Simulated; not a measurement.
All-electron atom: Es in [Rn] 5f11 7s2. All-electron calculation, scalar-relativistic Kohn-Sham, r2SCAN, spin-unpolarised, spherical densities, finite nucleus; meta-GGA in the generalised Kohn-Sham scheme; Fermi nuclear charge, rms radius 5.85 fm (estimated from 0.836 A^(1/3) + 0.57 fm). Program: a radial shooting solver on a logarithmic mesh with Libxc functionals.

Normalised radial functions P(r) = r R(r), r in bohr:

```
   r/bohr * 6p, o 5f, + 7s (the largest magnitude, 1.01, reaches the edge; | marks zero, & curves that meet)
 0.001843                             &+
 0.002163                             &+
 0.002538                             &+
 0.002979                             &+
 0.003524                             o&
 0.004135                             o&
 0.004853                             o&
 0.005695                             o&
 0.006683                             o&
 0.007842                             o+*
 0.009203                             o+*
   0.0108                             & *
  0.01278                             &  *
  0.01499                             &  *
  0.01759                            +o   *
  0.02065                            +o   *
  0.02423                            +o    *
  0.02843                           + o    *
  0.03337                           + o   *
  0.03916                            +|o *
  0.04632                            +|o*
  0.05436                             &o
  0.06379                           * |+o
  0.07485                         *   | +o
  0.08784                       *     | +  o
   0.1031                       *     | +    o
    0.121                        *    |+       o
    0.142                           * +          o
   0.1679                            +|  *         o
   0.1971                          +  |      *      o
   0.2313                          +  |        *    o
   0.2714                           + |       *  o
   0.3185                             +  *   o
   0.3737                          *  o  +
   0.4386                    * o      |   +
   0.5147              o *            |   +
   0.6088        o         *          | +
   0.7145   o                    *  + |
   0.8384  o                     +    |    *
   0.9839   o                  +      |             *
    1.155      o                +     |                    *
    1.355         o                +  |                        *
     1.59             o               |+                      *
    1.866                 o           |     +             *
    2.207                     o       |         +    *
     2.59                       o     |         *  +
     3.04                         o   |     *        +
    3.567                           o |  *           +
    4.186                           o | *           +
    4.912                            o|*         +
    5.765                            o*       +
    6.765                             &    +
    8.003                             &  +
    9.391                             & +
    11.02                             &+
    12.93                             &
```

6p: eigenvalue -25.467 eV, 4 radial nodes at r = 0.0539, 0.153, 0.348, 0.775 bohr, <r> = 1.63 bohr, 90 % of the charge inside 2.37 bohr. 5f: eigenvalue -4.639 eV, 1 radial node at r = 0.377 bohr, <r> = 1.16 bohr, 90 % of the charge inside 1.88 bohr. 7s: eigenvalue -4.090 eV, 6 radial nodes at r = 0.0134, 0.0561, 0.144, 0.314, 0.660, 1.54 bohr, <r> = 3.95 bohr, 90 % of the charge inside 5.86 bohr.

The calculation behind this needed 0.16 s of wall time on one thread (processor not recorded).
